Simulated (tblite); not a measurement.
Species: C2H9BO3Si2.
Z-matrix (Å and degrees, GFN2-xTB geometry), rows numbered from 1:
```
O 
B   1  1.3613
O   2  1.3502  1  116.81
Si  2  1.9662  1  122.99  3  -179.35
C   4  1.9258  2  119.85  1  -103.08
C   5  1.5367  4  108.02  2    90.58
Si  6  1.9055  5  107.18  4    30.24
O   7  1.6316  6   98.49  5   -27.51
H   1  0.9565  2  115.49  3   178.83
H   3  0.9610  2  114.12  1    -0.11
H   4  1.4736  2  119.95  1   120.65
H   5  1.0906  4  114.19  2   -33.02
H   5  1.0908  4  108.52  2  -151.56
H   6  1.0899  5  110.83  4   155.64
H   6  1.0925  5  109.15  4   -87.62
H   7  1.4594  6  113.89  5    87.47
H   7  1.4608  6  114.67  5  -138.85
```

Method: GFN2-xTB as coded in tblite; computed harmonic values from a numerical Hessian at the method's own geometry, unscaled. Against measured fundamentals such values can be off by several per cent, at times by over 20. Modes of hydrogen on silicon can be 10 to 20 % off. One conformer, not necessarily the lowest.

Harmonic wavenumbers (cm⁻¹): 35.6, 44.3, 74.5, 140.0, 156.8, 255.8, 339.8, 369.0, 391.9, 446.5, 487.5, 558.1, 578.6, 603.2, 607.2, 625.8, 660.4, 669.8, 689.7, 711.6, 756.8, 770.9, 797.2, 825.1, 907.6, 968.1, 977.6, 1041.3, 1060.1, 1130.8, 1216.2, 1261.3, 1268.3, 1272.6, 1482.6, 1497.2, 2171.2, 2267.0, 2288.1, 2952.6, 2971.7, 2981.3, 2992.7, 3555.7, 3635.3.

A = 2599, B = 912.6, C = 796.7 MHz; mass 148.018 u (most abundant isotopes); point group C1, symmetry number 1.

Question: What is the zero-point energy?

Answer: Half the sum of the wavenumbers: 25748 cm⁻¹ = 73.62 kcal/mol.

Question: What is S at 200 K and 1 bar for an ideal gas of classical rigid rotors and harmonic oscillators?

Answer: Translation 38.93, rotation 28.33, vibration 20.81: S = 88.1 cal/(mol K).

Question: And Cp and H(200 K) − H(0)?

Answer: Cp = 29.56 cal/(mol K), of which vibrations give 21.61 (their classical limit is 45 R = 89.4); H(200 K) − H(0) = 3.72 kcal/mol without the zero-point energy, 2.13 from vibrations.

Question: How do the functions run with temperature in this model?

Answer: 
```
 T (K)  S (cal/(mol K))  Cp (cal/(mol K))  H − H(0) (kcal/mol)  G − H(0) (kcal/mol)  ln q(vib)
    50             61.0              14.0                 0.54                -2.51       0.93
   100             72.1              18.4                 1.36                -5.85       2.38
298.15            102.1              41.1                 7.21               -23.23       7.76
373.15            112.1              48.6                10.58               -31.27       9.82
   500            127.8              58.1                17.38               -46.50      13.29
   750            153.8              70.1                33.55               -81.82      19.76
  1000            175.1              77.5                52.08              -123.02      25.62
```

q(vib) and H(0) count from the zero-point level.

Question: What must be added to the electronic energy to get the Gibbs energy at 200 K and 1 bar?

Answer: ZPE + [H(200 K) − H(0)] − T·S = 73.62 + 3.72 − 17.61 = 59.73 kcal/mol.

Hindered rotation and anharmonicity are outside this model. Other conformers, if any are populated, would add a mixing term that is left out. The structure is chiral; the term R ln 2 for an equal mix with its mirror image is left out.

The GFN2-xTB harmonic vibrations run behind this (17 atoms in its input) took 0.58 s of wall time on one thread of Arm Neoverse V2. The host was shared with other jobs.
